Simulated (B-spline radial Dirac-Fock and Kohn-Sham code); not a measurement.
## Bk¹⁸⁺: scattering cross sections and density moments

System: berkelium as Bk¹⁸⁺, 1s2 2s2 2p6 3s2 3p6 3d10 4s2 4p6 4d10 4f14 5s2 5p6 5d10 6s1.

The run's input, task.json:

```json
{"items": [{
  "Z": 97,
  "q": 18,
  "cfg": [[1, 0, 2], [2, 0, 2], [2, 1, 6], [3, 0, 2], [3, 1, 6], [3, 2, 10], [4, 0, 2], [4, 1, 6], [4, 2, 10], [4, 3, 14], [5, 0, 2], [5, 1, 6], [5, 2, 10], [6, 0, 1]],
  "A": 247,
  "rrms": 5.8153,
  "do": ["scatter"],
  "s": [0.0, 0.1, 0.12, 0.15, 0.18, 0.22, 0.27, 0.33, 0.4, 0.49, 0.61, 0.74, 0.91, 1.12, 1.37, 1.67, 2.05, 2.51, 3.08, 3.78, 4.63, 5.67, 6.95],
  "pz": [0, 0.1, 0.2, 0.3, 0.4, 0.5, 0.6, 0.8, 1.0, 1.2, 1.4, 1.6, 1.8, 2.0, 2.5, 3.0, 4.0, 5.0, 7.0, 10.0, 15.0, 20.0, 30.0, 40.0, 60.0, 100.0],
  "hv_scatter": [1000, 2000, 5000, 10000, 17479.3, 50000, 100000, 200000]
}]}
```

Launch: `python xray_run.py task.json out`

Level of theory: Dirac-Fock orbitals of the configuration average with a finite nucleus; an atomic code on a B-spline grid.

| Property | Result |
| --- | --- |
| Sum of ⟨r⟩ | 26.70 bohr |
| Sum of ⟨r²⟩ | 15.37 bohr² |
| Sum of ⟨1/r⟩ | 853.99 per bohr |
| Langevin diamagnetic susceptibility | -12.2 × 10⁻⁶ cm³/mol |
| Lamb shielding (α²/3)Σ⟨1/r⟩ | 15160 ppm |

Coherent scattering is the Thomson cross section weighted by f₀², without anomalous dispersion; incoherent scattering is Klein-Nishina weighted by S. The Lamb formula is the non-relativistic shielding expression. Electron correlation is left out. A dash stands where the photon energy is too low for the impulse approximation behind that column.

```csv
hν (keV),coherent (b),incoherent (b),incoherent per electron (b)
1,4113,–,–
2,4003,0.8223,0.0104
5,3386,3.807,0.0482
10,2285,9.110,0.115
17.4793,1357,15.53,0.197
50,341.2,27.41,0.347
100,113.1,30.59,0.387
200,34.29,28.70,0.363
```

Values without a named source are computed, but for edge energies of neutral atoms, which are taken from tables.
